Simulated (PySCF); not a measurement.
Finite-field polarisability of Cr⁺ (chromium, charge +1)

[Ar] 3d5, high-spin 6S determinant. Calculation: PySCF 2.14, in aug-cc-pVDZ-DK; scalar relativity by spin-free X2C-1e. Frozen: [Ar]. Energy changes in a uniform field (μhartree):

| axis | F (au) | HF | MP2 | CCSD | CCSD(T) |
| --- | --- | --- | --- | --- | --- |
| x | 0.0046 | -98.978 | -115.447 | -117.580 | -119.618 |
| x | 0.0092 | -396.794 | -463.256 | -472.120 | -480.368 |

**Question.** Derive α along x at CCSD(T) from the two fields.

**Answer.** With ΔE = −αF²/2 − γF⁴/24, α = −(16 ΔE(F) − ΔE(2F))/(6F²) = 11.29 bohr³.

**Question.** And the mean polarisability at each level?

**Answer.** HF 9.348, MP2 10.90, CCSD 11.10, CCSD(T) 11.29 bohr³.

A double-zeta set is small for polarisabilities.
